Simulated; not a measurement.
Values are calculated unless marked as measured or tabulated.
All-electron atom: Pa3+ in [Hg] 5f3 6p5 (not the ground configuration). Code: a radial shooting solver on a logarithmic mesh with Libxc functionals. Model: Dirac Kohn-Sham, PBEsol, spin-unpolarised, spherical densities, point nucleus; open shells fill j = l - 1/2 first.

Normalised radial functions P(r) = r R(r) (large component), r in bohr:

r           5d5/2    6p1/2
0.001801   0.0001   0.0173
0.002402   0.0002   0.0230
0.003229   0.0004   0.0312
0.004342   0.0009   0.0426
0.005837   0.0020   0.0581
0.007848   0.0045   0.0789
0.01055    0.0099   0.1048
0.01419    0.0212   0.1339
0.01907    0.0436   0.1597
0.02564    0.0855   0.1691
0.0342     0.1544   0.1433
0.04598    0.2590   0.0622
0.06182    0.3823  -0.0713
0.08312    0.4652  -0.2023
0.1117     0.4013  -0.2210
0.1502     0.1007  -0.0440
0.202     -0.3629   0.2336
0.2716    -0.6638   0.3156
0.3651    -0.4352   0.0105
0.487      0.2767  -0.4038
0.6547     1.0052  -0.4261
0.8803     1.1991   0.1071
1.184      0.8564   0.7236
1.591      0.3949   0.9125
2.139      0.1143   0.6545
2.876      0.0187   0.2872
3.867      0.0015   0.0731
5.199      0.0000   0.0094

5d5/2: eigenvalue -109.62 eV, 2 radial nodes at r = 0.161, 0.441 bohr, <r> = 0.923 bohr, 90 % of the charge inside 1.35 bohr. 6p1/2: eigenvalue -49.652 eV, 4 radial nodes at r = 0.0533, 0.158, 0.368, 0.840 bohr, <r> = 1.69 bohr, 90 % of the charge inside 2.42 bohr.

The calculation behind this took 0.21 s of wall time on one thread (processor not recorded).
